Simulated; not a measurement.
Values are calculated unless marked as measured or tabulated.
All-electron atom: In+ in [Kr] 4d9 5s2 4f1 (not the ground configuration). Code: a radial shooting solver on a logarithmic mesh with Libxc functionals. Model: Dirac Kohn-Sham, PBEsol, spin-unpolarised, spherical densities, point nucleus; open shells fill j = l - 1/2 first.

X-ray form factor f0, the Fourier transform of the density (f0(0) = 48):

sin(theta)/lambda (1/angstrom),f0 (electrons)
0.05,46.554
0.1,44.594
0.15,42.173
0.2,39.400
0.25,36.598
0.3,33.929
0.4,29.236
0.5,25.493
0.6,22.627
0.8,18.742
1,16.018
1.25,13.075
1.5,10.512
2,7.121

Time and hardware: the calculation behind this needed 0.14 s of wall time on one thread (processor not recorded).
